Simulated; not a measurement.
Polarisabilities and homonuclear dispersion coefficients (atomic units). Method: scalar-relativistic Kohn-Sham, LDA (Slater exchange, Perdew-Wang correlation), spin-unpolarised, spherical densities, finite nucleus; Fermi nuclear charge, rms radius of each element as measured or else 0.836 A^(1/3) + 0.57 fm; computed with a radial shooting solver on a logarithmic mesh with Libxc functionals. Response by self-consistent Sternheimer equations with the Hartree and adiabatic LDA kernel, the relativistic mass of each level held fixed and spin-orbit coupling left out. For heavy and open-shell atoms this level of theory can miss by tens of per cent. "Uncoupled" leaves out the induced potential. Quadrupole and octupole values are given only where no p, d or f shell is open.

\begin{tabular}{lrrrrrrrr}
species & configuration & alpha1 (bohr^3) & alpha1, uncoupled & alpha2 (bohr^5) & alpha3 (bohr^7) & C6 & C8 & recommended alpha1 \\ \hline
Cl & [Ne] 3s2 3p5 & 15.87 & 23.81 & - & - & 101.1 & - & 14.6 +/- 0.1 \\
I3+ & [Kr] 4d10 5s2 5p2 & 9.914 & 17.06 & - & - & 56.32 & - & - \\
Cr2+ & [Ar] 3d4 & 4.951 & 6.160 & - & - & 14.89 & - & - \\
Ta & [Xe] 4f14 5d3 6s2 & 77.96 & 165.3 & - & - & 973.4 & - & 74 +/- 20 \\
Ga+ & [Ar] 3d10 4s2 & 16.70 & 29.58 & 73.39 & 602.4 & 83.53 & 2172 & - \\
Li2+ & 1s1 & 0.06620 & 0.06689 & 0.02877 & 0.03197 & 0.01144 & 0.02817 & - \\
\end{tabular}

Recommended values: Schwerdtfeger and Nagle, table of static dipole polarisabilities (2023 update), measured or computed.

Beside tabulated values, note that spin-unpolarised runs miss the spin-polarisation part of the exchange energy of open shells.

Time and hardware: 6 timed runs behind this took 0.1 to 1.7 s of wall time each (median 0.64 s), on one thread (processor not recorded).
